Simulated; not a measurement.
Species: the boron ion B4+. Configuration: 1s1. Calculated with a radial shooting solver on a logarithmic mesh with Libxc functionals: scalar-relativistic Kohn-Sham, r2SCAN, spin-polarised, spherical densities, finite nucleus; open shells are filled with parallel spins first; meta-GGA in the generalised Kohn-Sham scheme; Fermi nuclear charge, rms radius 2.406 fm.

Normalised radial functions P(r) = r R(r), r in bohr:

| r | 1s up |
|---|---|
| 0.01259 | 0.2654 |
| 0.01363 | 0.2860 |
| 0.01465 | 0.3058 |
| 0.01587 | 0.3292 |
| 0.01706 | 0.3517 |
| 0.01848 | 0.3782 |
| 0.01986 | 0.4037 |
| 0.02151 | 0.4337 |
| 0.02312 | 0.4623 |
| 0.02504 | 0.4959 |
| 0.02691 | 0.5280 |
| 0.02892 | 0.5617 |
| 0.03133 | 0.6011 |
| 0.03367 | 0.6384 |
| 0.03648 | 0.6819 |
| 0.0392 | 0.7228 |
| 0.04246 | 0.7703 |
| 0.04563 | 0.8147 |
| 0.04943 | 0.8658 |
| 0.05312 | 0.9133 |
| 0.05755 | 0.9676 |
| 0.06185 | 1.0176 |
| 0.067 | 1.0741 |
| 0.072 | 1.1256 |
| 0.07737 | 1.1774 |
| 0.08382 | 1.2348 |
| 0.09007 | 1.2858 |
| 0.09758 | 1.3413 |
| 0.1049 | 1.3896 |
| 0.1136 | 1.4407 |
| 0.1221 | 1.4836 |
| 0.1322 | 1.5271 |
| 0.1421 | 1.5617 |
| 0.154 | 1.5941 |
| 0.1654 | 1.6170 |
| 0.1778 | 1.6333 |
| 0.1926 | 1.6426 |
| 0.207 | 1.6424 |
| 0.2242 | 1.6319 |
| 0.241 | 1.6126 |
| 0.261 | 1.5799 |
| 0.2805 | 1.5401 |
| 0.3039 | 1.4843 |
| 0.3266 | 1.4241 |
| 0.3538 | 1.3467 |
| 0.3802 | 1.2685 |
| 0.4118 | 1.1733 |
| 0.4426 | 1.0817 |
| 0.4756 | 0.9860 |
| 0.5152 | 0.8769 |
| 0.5537 | 0.7782 |
| 0.5998 | 0.6703 |
| 0.6446 | 0.5766 |
| 0.6983 | 0.4785 |
| 0.7504 | 0.3970 |
| 0.8129 | 0.3155 |
| 0.8736 | 0.2511 |
| 0.9464 | 0.1898 |
| 1.017 | 0.1439 |
| 1.102 | 0.1026 |
| 1.184 | 0.0735 |

1s up: eigenvalue -312.15 eV, 0 radial nodes, <r> = 0.300 bohr, 90 % of the charge inside 0.534 bohr.

The run behind this took 0.05 s of wall time on one thread (processor not recorded).
